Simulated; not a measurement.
Reactions of CH3BF2, SMILES `FBCF`.

Program: an electronic-structure code. Geometries: PBE0-D4/def2-TZVP. ΔE: electronic, gas phase. CCSD(T)/CBS is the MP2 limit (def2-TZVPP, def2-QZVPP) plus CCSD(T) − MP2 in def2-TZVPP, frozen cores. This one scheme is used for every species. Functionals use def2-TZVPP. For Se outer-core shells are correlated without core-valence functions, which leaves a few kJ/mol of doubt a bond. Scalar relativity is left out up to krypton. One conformer a species, not always the lowest.

```csv
reaction,ωB97X-V (kJ/mol),PBE0-D4 (kJ/mol),r2SCAN-D4 (kJ/mol)
`FBCF` + NH₃ → `NCBF` + H–F,-12,-18,-11
`FBCF` + H₂O → `OBF` + `CF`,-153,-151,-155
`FBCF` + `CC(O)(O)F` → `OBCF` + `CC(O)(F)F`,-6,-7,-6
`FBCF` + `C[SeH]` → `C[Se]BCF` + H–F,61,48,55
```

(1) Give the CCSD(T)/CBS values in the same order. (An estimate is asked.)

Largest T1 diagnostic: 0.013, for `OBF`.

## Answers

(1) Computed: -22, -152, -4, 45 kJ/mol.

Wall times of runs on species here: PBE0-D4/def2-TZVP vibrational analysis (10 runs), 0.8 s to 2.6 min each. They ran on 2 threads of AMD EPYC 7R13 or Arm Neoverse V1 (where recorded). Some shared hosts; development build.
